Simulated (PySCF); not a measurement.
**NMR parameters of Zr(C5H4Me)F3**

Zr(C5H4Me)F3, C6H7F3Zr, point group C1.

Geometry:
```
atom   x (Å)   y (Å)   z (Å)
 Zr1  -0.228  -0.482  -1.568
  C2   0.329   0.524   0.675
  C3   1.221   1.722   0.742
  C4  -1.087   0.526   0.565
  C5  -1.541  -0.816   0.541
  C6  -0.408  -1.660   0.641
  C7   0.740  -0.836   0.722
  H8   2.197   1.522   0.277
  H9   1.404   2.007   1.790
 H10   0.770   2.589   0.237
 H11  -1.714   1.414   0.483
 H12  -2.576  -1.144   0.440
 H13  -0.420  -2.749   0.629
 H14   1.773  -1.179   0.781
 F15   1.602  -0.471  -2.141
 F16  -1.047   1.048  -2.384
 F17  -1.044  -2.017  -2.370
```

GIAO calculations in PySCF 2.14 on the PBE0-D3(BJ)/def2-SVP structure: isolated species, scalar relativity only through the core potential, equivalent atoms averaged; basis pcSseg-1 (def2-TZVP on Zr).

(1) Give the isotropic shieldings (ppm) with PBE0, wB97X-D.

(2) And the chemical shifts, against references computed in the same way?

(3) Which part of the shielding of F15/F16/F17 depends on the functional?

Results:

(1) 
| atoms | environment | PBE0 | wB97X-D |
| --- | --- | --- | --- |
| F15/F16/F17 | fluorine bonded to Zr | 57.6 | 70.5 |
| C2 | carbon bonded to 3 C, Zr | 52.2 | 52.0 |
| C4/C7 | carbon bonded to 2 C, Zr, H | 61.9 | 61.0 |
| C5/C6 | carbon bonded to 2 C, Zr, H | 64.6 | 64.2 |
| C3 | carbon bonded to C, 3 H | 169.0 | 169.4 |
| H12/H13 | hydrogen on a carbon bonded to 2 C, Zr | 24.81 | 24.92 |
| H11/H14 | hydrogen on a carbon bonded to 2 C, Zr | 24.82 | 24.90 |
| H8/H9/H10 | hydrogen on a carbon bonded to C | 28.87 | 29.02 |
| HOMO–LUMO gap (eV) | – | 6.66 | 10.18 |

(2) 
```csv
atoms,"nucleus, reference",PBE0,wB97X-D
F15/F16/F17,"¹⁹F, CFCl3",119.7,116.7
C2,"¹³C, TMS",132.2,132.5
C4/C7,"¹³C, TMS",122.5,123.5
C5/C6,"¹³C, TMS",119.8,120.3
C3,"¹³C, TMS",15.4,15.2
H12/H13,"¹H, TMS",6.46,6.46
H11/H14,"¹H, TMS",6.45,6.48
H8/H9/H10,"¹H, TMS",2.40,2.36
```

(3) Diamagnetic: PBE0 473, wB97X-D 473 ppm; paramagnetic: PBE0 -415, wB97X-D -403 ppm. The diamagnetic part, set mainly by inner electrons, hardly moves; the paramagnetic part goes with low-lying magnetically allowed excitations and carries the spread.

Zr is described by an effective core potential, so it has no shielding of its own here; spin–orbit effects on the atoms bonded to it, which can be large, are absent, and the values of these neighbours are rough. The averaged F atoms aren't alike in the static structure (σ from 48 to 63 ppm); the average presumes fast exchange among these sites. Unscaled 19F shifts against computed CFCl3 carry errors that often reach 10 to 50 ppm.

Wall-clock times with 17 atoms in the input: PBE0/pcSseg-1 Zr:def2-TZVP NMR shielding, 2 min; wB97X-D/pcSseg-1 Zr:def2-TZVP NMR shielding, 2.1 min. They ran on one thread of Arm Neoverse N1. The times give a sense of scale, and aren't a controlled comparison. The hosts were shared with other jobs.
